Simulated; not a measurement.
Reactions of CH₅BFN (`NBCF`).

Gas-phase electronic energies from the program, PBE0-D4/def2-TZVP geometries. CCSD(T)/CBS is the MP2 limit (def2-TZVPP, def2-QZVPP) plus CCSD(T) − MP2 in def2-TZVPP, frozen cores. This one scheme is used for every species. Elements past krypton have def2 core potentials. For I outer-core shells are correlated without core-valence functions, which leaves a few kJ/mol of doubt a bond. Each species was taken in one conformer, which may not be the lowest.

Q: Order these by ΔE at CCSD(T)/CBS, lowest first. (Estimate.)
A. `NBCF` + H–F → `FBCF` + NH₃
B. `NBCF` + `BN=C` → `BN=CBCF` + NH₃
C. `NBCF` + `[CH3][AlH2]` → `[CH3][AlH][BH]N` + `CF`
D. `NBCF` + `NC=O` → `NBNC=O` + `CF`
E. `NBCF` + `[SiH3]Cl` → `NBC[SiH2]Cl` + H–F
F. `NBCF` + HI → `FCBI` + NH₃
G. `NBCF` + `O[SiH2]F` → `FCO[SiH2]F` + `BN`

A: E (-1.18 eV), D (-0.75 eV), A (+0.12 eV), C (+0.42 eV), G (+0.63 eV), F (+0.74 eV), B (+1.42 eV).

Largest T1 diagnostic: 0.016, for `BN=C`.

Wall-clock times of runs on species here: PBE0-D4/def2-TZVP vibrational analysis (16 runs), 1.2 s to 4.6 min each. They ran on 2 to 4 threads of various AMD EPYC and Arm Neoverse processors (where recorded). Some shared hosts; development build.
